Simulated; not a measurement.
Calculated with an electronic-structure code (gas phase, PBE0-D4/def2-TZVP geometries, no zero-point term in ΔE). CBS: MP2 limit from def2 TZ/QZ plus the TZ coupled-cluster correction, frozen cores. DFT in def2-TZVPP. B3LYP here is the variant with VWN-RPA as its local correlation; programs differ in this. One conformer a species, not always the lowest.

Reaction (formal exchange of groups at the Si–N bond): `[AlH2][NH][SiH2][SiH3]` + `CCC=S` → `[SiH3][SiH2]CC=S` + `C[NH][AlH2]`

Is it downhill or uphill in electronic energy at CCSD(T)/CBS, and by how much? (Best estimate.)

The program gave: Uphill: ΔE = +88.3 kJ/mol.

What do these levels give: B3LYP-D4, ωB97X-V, B2PLYP, B3LYP, HF/def2-TZVPP, CCSD/def2-TZVPP? (Best estimate.)

The calculation gave: B3LYP-D4 80.7, ωB97X-V 84.3, B2PLYP 88.4, B3LYP 86.9, HF/def2-TZVPP 103.5, CCSD/def2-TZVPP 91.2 kJ/mol.

Largest T1 diagnostic among the species: 0.016.

The D4 term adds −6.1 kJ/mol with B3LYP and −3.4 kJ/mol with PBE0; it sums over pairs of atoms, weighted by their polarisabilities, and B3LYP, whose exchange is more repulsive, gets the larger term. In def2-TZVPP, CCSD(T) changes the Hartree–Fock value by −15.4 kJ/mol (the triples alone add −3.1 kJ/mol) and MP2 changes it by −15.0 kJ/mol. From PBE to PBE0 (25 % exact exchange), in def2-TZVPP and without D4, ΔE moves by +6.1 kJ/mol.

Wall times of runs on species here (9 to 13 atoms): PBE0-D4/def2-TZVPP single point (4 runs), 2.5 to 6.5 s each on 2 to 4 threads; PBE0-D4/def2-TZVP vibrational analysis (2 runs), 86 s to 2.3 min each on 2 threads. They ran on AMD EPYC 7B13 or Arm Neoverse V1 (where recorded). Some hosts were shared, and the program was a development build.
